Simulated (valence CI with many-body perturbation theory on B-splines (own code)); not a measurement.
## Energy levels of Md XCVII

Computed by valence CI with perturbative core correlation (CI+MBPT): three valence electrons over a frozen Dirac-Fock core [He], a basis of 11 s, 11 p, 9 d, 7 f, 5 g, 2 h, 1 i functions for each j, with the one-electron correlation potential Σ1 (screened to all orders), the two-electron term Σ2, the three-electron term Σ3, Breit, model QED; selected single and double excitations, second order for the rest (own B-spline code, finite nucleus).

The last digits are not significant, and no measured levels were compared; by estimate large intervals hold to a few tenths of a per cent, small ones and those within an open d or f shell to about a per cent.

Levels 1 to 45 of 91, with energies above the lowest level, (2s^2 2p1/2) J=1/2. "Leading %" is the weight of the configuration and term that name the level; weights of strongly mixed levels are sums over their largest components and can fall short. In the jj column 3d3/2^4 stands for four electrons in 3d with j = 3/2.

| No. | Configuration | Term | J | E (eV) | Leading % | Second component | Leading jj | g |
| --- | --- | --- | --- | --- | --- | --- | --- | --- |
| 1 | 2s2 2p | 2P° | 1/2 | 0 | 100 |  | 2s^2 2p1/2 (100 %) | 0.558 |
| 2 | 2s 2p2 | 4P | 1/2 | 478 | 46 | 33 % 2s 2p2 2S | 2s 2p1/2^2 (100 %) | 1.922 |
| 3 | 2s2 2p | 2P° | 3/2 | 6541 | 99 |  | 2s^2 2p3/2 (99 %) | 1.263 |
| 4 | 2s 2p2 | 4P | 3/2 | 6875 | 89 | 8 % 2s 2p2 2D | 2s 2p1/2 2p3/2 (100 %) | 1.575 |
| 5 | 2s 2p2 | 2D | 5/2 | 6916 | 66 | 34 % 2s 2p2 4P | 2s 2p1/2 2p3/2 (100 %) | 1.253 |
| 6 | 2s 2p2 | 2D | 3/2 | 7041 | 60 | 40 % 2s 2p2 2P | 2s 2p1/2 2p3/2 (100 %) | 0.942 |
| 7 | 2s 2p2 | 2P | 1/2 | 7043 | 67 | 33 % 2s 2p2 4P | 2s 2p1/2 2p3/2 (100 %) | 1.275 |
| 8 | 2p3 | 2P° | 3/2 | 7525 | 50 | 27 % 2p3 2D° | 2p1/2^2 2p3/2 (99 %) | 1.268 |
| 9 | 2s 2p2 | 4P | 5/2 | 13438 | 66 | 34 % 2s 2p2 2D | 2s 2p3/2^2 (100 %) | 1.386 |
| 10 | 2s 2p2 | 2S | 1/2 | 13611 | 67 | 21 % 2s 2p2 4P | 2s 2p3/2^2 (100 %) | 1.886 |
| 11 | 2s 2p2 | 2P | 3/2 | 13612 | 57 | 33 % 2s 2p2 2D | 2s 2p3/2^2 (100 %) | 1.136 |
| 12 | 2p3 | 4S° | 3/2 | 13982 | 56 | 44 % 2p3 2D° | 2p1/2 2p3/2^2 (100 %) | 1.404 |
| 13 | 2p3 | 2D° | 5/2 | 13999 | 100 |  | 2p1/2 2p3/2^2 (100 %) | 1.122 |
| 14 | 2p3 | 2P° | 1/2 | 14097 | 100 |  | 2p1/2 2p3/2^2 (100 %) | 0.558 |
| 15 | 2p3 | 2P° | 3/2 | 20602 | 50 | 28 % 2p3 2D° | 2p3/2^3 (100 %) | 1.259 |
| 16 | 2s2 3s | 2S | 1/2 | 23063 | 98 |  | 2s^2 3s (98 %) | 1.958 |
| 17 | 2s2 3p | 2P° | 1/2 | 23211 | 97 |  | 2s^2 3p1/2 (97 %) | 0.629 |
| 18 | 2s 2p 3s | 4P° | 1/2 | 23379 | 86 | 13 % 2s 2p 3s 2P° | 2s 2p1/2 3s (99 %) | 2.342 |
| 19 | 2s 2p 3s | 4P° | 3/2 | 23412 | 57 | 43 % 2s 2p 3s 2P° | 2s 2p1/2 3s (100 %) | 1.475 |
| 20 | 2s 2p 3s | 2P° | 1/2 | 23472 | 96 |  | 2s 2p1/2 3s (99 %) | 0.600 |
| 21 | 2s 2p 3p | 4D | 1/2 | 23501 | 72 | 22 % 2s 2p 3p 2P | 2s 2p1/2 3p1/2 (100 %) | 0.214 |
| 22 | 2s 2p 3p | 4D | 3/2 | 23533 | 38 | 36 % 2s 2p 3p 2D | 2s 2p1/2 3p1/2 (100 %) | 1.030 |
| 23 | 2s 2p 3p | 4P | 1/2 | 23624 | 44 | 32 % 2s 2p 3p 2S | 2s 2p1/2 3p1/2 (99 %) | 1.846 |
| 24 | 2p2 3s | 4P | 1/2 | 23933 | 44 | 32 % 2p2 3s 2S | 2p1/2^2 3s (98 %) | 1.960 |
| 25 | 2p2 3p | 2P° | 1/2 | 24043 | 47 | 37 % 2p2 3p 4D° | 2p1/2^2 3p1/2 (98 %) | 0.621 |
| 26 | 2s2 3p | 2P° | 3/2 | 25144 | 99 |  | 2s^2 3p3/2 (99 %) | 1.303 |
| 27 | 2s2 3d | 2D | 3/2 | 25225 | 98 |  | 2s^2 3d3/2 (98 %) | 0.769 |
| 28 | 2s 2p 3p | 4P | 3/2 | 25458 | 32 | 26 % 2s 2p 3p 4D | 2s 2p1/2 3p3/2 (100 %) | 1.375 |
| 29 | 2s 2p 3p | 2D | 5/2 | 25494 | 43 | 40 % 2s 2p 3p 4D | 2s 2p1/2 3p3/2 (99 %) | 1.275 |
| 30 | 2s 2p 3p | 2D | 3/2 | 25504 | 42 | 26 % 2s 2p 3p 2P | 2s 2p1/2 3p3/2 (100 %) | 1.211 |
| 31 | 2s 2p 3p | 2P | 1/2 | 25509 | 45 | 22 % 2s 2p 3p 2S | 2s 2p1/2 3p3/2 (100 %) | 1.347 |
| 32 | 2s 2p 3d | 4F° | 3/2 | 25525 | 66 | 15 % 2s 2p 3d 2D° | 2s 2p1/2 3d3/2 (100 %) | 0.582 |
| 33 | 2s 2p 3d | 2F° | 5/2 | 25562 | 39 | 36 % 2s 2p 3d 4F° | 2s 2p1/2 3d3/2 (100 %) | 0.958 |
| 34 | 2s 2p 3d | 2P° | 3/2 | 25582 | 30 | 26 % 2s 2p 3d 2D° | 2s 2p1/2 3d3/2 (100 %) | 1.084 |
| 35 | 2s 2p 3d | 4D° | 1/2 | 25588 | 51 | 43 % 2s 2p 3d 2P° | 2s 2p1/2 3d3/2 (100 %) | 0.457 |
| 36 | 2s2 3d | 2D | 5/2 | 25670 | 98 |  | 2s^2 3d5/2 (98 %) | 1.172 |
| 37 | 2s 2p 3d | 4P° | 5/2 | 25976 | 32 | 31 % 2s 2p 3d 4D° | 2s 2p1/2 3d5/2 (100 %) | 1.280 |
| 38 | 2p2 3p | 2P° | 3/2 | 25988 | 27 | 16 % 2p2 3p 4D° | 2p1/2^2 3p3/2 (82 %) | 1.272 |
| 39 | 2s 2p 3d | 2F° | 7/2 | 26011 | 43 | 34 % 2s 2p 3d 4F° | 2s 2p1/2 3d5/2 (100 %) | 1.189 |
| 40 | 2s 2p 3d | 2F° | 5/2 | 26027 | 43 | 28 % 2s 2p 3d 2D° | 2s 2p1/2 3d5/2 (100 %) | 1.066 |
| 41 | 2s 2p 3d | 2P° | 3/2 | 26041 | 33 | 24 % 2s 2p 3d 2D° | 2s 2p1/2 3d5/2 (83 %) | 1.171 |
| 42 | 2p2 3d | 2D | 3/2 | 26059 | 44 | 31 % 2p2 3d 4F | 2p1/2^2 3d3/2 (99 %) | 0.768 |
| 43 | 2p2 3d | 2D | 5/2 | 26511 | 38 | 17 % 2p2 3d 4D | 2p1/2^2 3d5/2 (99 %) | 1.172 |
| 44 | 2s 2p 3s | 4P° | 5/2 | 29945 | 100 |  | 2s 2p3/2 3s (100 %) | 1.528 |
| 45 | 2s 2p 3s | 2P° | 3/2 | 29992 | 74 | 26 % 2s 2p 3s 4P° | 2s 2p3/2 3s (100 %) | 1.351 |

The ionisation energy to 2s2 1S_0 of the next ion comes out as 40133 eV (NIST: 40100 ± 400 eV (theoretical)). All 91 levels together are meant to be complete up to 32180 eV.

Run time: the run behind this took 2.4 min (wall time) on one thread of Intel Xeon Platinum 8259CL (Skylake/Cascade Lake). The host was shared with other jobs, which can slow a run.
